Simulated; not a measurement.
Neutral silicon, 14 electrons, occupied as [Ne] 3s2 3p2.

All-electron calculation, Dirac Kohn-Sham, PBE, spin-unpolarised, spherical densities, point nucleus; open shells fill j = l - 1/2 first. Program: a radial shooting solver on a logarithmic mesh with Libxc functionals.

Energy parts (hartree):
total: -289.83876
kinetic: 290.68533
electron-nucleus: -692.05820
Hartree: 132.18689
exchange-correlation: -20.65278

Orbitals (lengths in bohr, moments of r in powers of bohr; <r^-3> diverges for s and p1/2; r(90%) holds 90 % of the orbital's charge):
orbital  occ.  eigenvalue (hartree)  r(90%)    <r^2>  <r^-3>      <r^4>
1s1/2       2             -65.62583   0.199  0.01668       -  0.0007207
2s1/2       2              -5.12501   0.895   0.3856       -     0.2759
2p1/2       2              -3.52603   0.901   0.3630       -     0.2951
2p3/2       4              -3.50225   0.905   0.3659   47.93     0.2996
3s1/2       2              -0.39678    3.30    5.457       -      51.34
3p1/2       2              -0.15030    4.45    9.390       -      173.4
3p3/2       0              -0.14914    4.46    9.454   2.363      175.8

The highest occupied level is 3p1/2 at -4.090 eV. Summed over all electrons, <r^2> = 32.69 bohr^2, which gives a Langevin (diamagnetic) susceptibility term of -25.9 x 10^-6 cm^3/mol. The density falls to 0.001 e/bohr^3 at r = 4.44 bohr. For comparison, the ionisation energy in NIST's Atomic Spectra Database is 8.152 eV (measured). In exact Kohn-Sham theory the highest level is minus the ionisation energy, but local and semilocal functionals leave it too shallow, through self-interaction and a potential that decays too fast; potentials with the right tail come closer.

Beside tabulated values, note that spin-unpolarised runs miss the spin-polarisation part of the exchange energy of open shells.

Run time: the calculation behind this took 0.06 s of wall time on one thread (processor not recorded).
